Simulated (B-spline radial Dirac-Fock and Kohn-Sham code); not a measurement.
**Magnetic form factor of the 3d shell of Es⁸⁰⁺**

System: Es⁸⁰⁺, configuration [Ar] 3d1.

Method: relativistic Hartree-Fock (Dirac-Fock) wave functions, averaged over the configuration. Computed with a B-spline atomic structure program. ⟨j_K⟩ is the integral of the 3d radial density with the spherical Bessel function j_K(4πsr), s = sin θ/λ.

| s (Å⁻¹) | ⟨j0⟩ | ⟨j2⟩ | ⟨j4⟩ |
| --- | --- | --- | --- |
| 0 | 1.0000 | 0.0000 | 0.0000 |
| 0.05 | 0.9997 | 0.0001 | 0.0000 |
| 0.1 | 0.9989 | 0.0005 | 0.0000 |
| 0.15 | 0.9974 | 0.0010 | 0.0000 |
| 0.2 | 0.9954 | 0.0018 | 0.0000 |
| 0.25 | 0.9929 | 0.0029 | 0.0000 |
| 0.3 | 0.9897 | 0.0041 | 0.0000 |
| 0.35 | 0.9861 | 0.0056 | 0.0000 |
| 0.4 | 0.9818 | 0.0072 | 0.0000 |
| 0.45 | 0.9771 | 0.0091 | 0.0000 |
| 0.5 | 0.9718 | 0.0112 | 0.0001 |
| 0.6 | 0.9596 | 0.0160 | 0.0001 |
| 0.7 | 0.9454 | 0.0216 | 0.0002 |
| 0.8 | 0.9293 | 0.0278 | 0.0003 |
| 0.9 | 0.9113 | 0.0348 | 0.0005 |
| 1 | 0.8917 | 0.0423 | 0.0008 |
| 1.1 | 0.8705 | 0.0503 | 0.0011 |
| 1.2 | 0.8478 | 0.0587 | 0.0015 |
| 1.4 | 0.7987 | 0.0767 | 0.0027 |
| 1.6 | 0.7454 | 0.0955 | 0.0045 |

Radial moments of the shell: ⟨r²⟩ = 0.01555, ⟨r⁴⟩ = 0.0004020, ⟨r⁶⟩ = 1.557e-05 in powers of bohr.
